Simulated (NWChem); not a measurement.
```tsv
	SMILES	formula	geometry optimised at
A	[OH][Ta]([OH])(=[S])[Cl]	TaH2SO2Cl	PBE0/def2-SVP
B	[O]=[Mo]([F])(=[NH])[OH]	MoNH2O2F	PBE0/def2-SVP
C	[Cl][TiH3]	TiH3Cl	PBE-D3(BJ)/def2-SVP
D	CC(=O)[SiH2]F	C2H5FOSi	PBE0/def2-SVP
```

### Question
Rank by dipole moment, lowest first, as NWChem gives it at PBE/def2-SVP; def2 core potentials past Kr. Flexible species stand in one conformer each, which need not be the lowest.

### Answer
C (0.30 D), D (1.18 D), A (2.68 D), B (3.04 D)
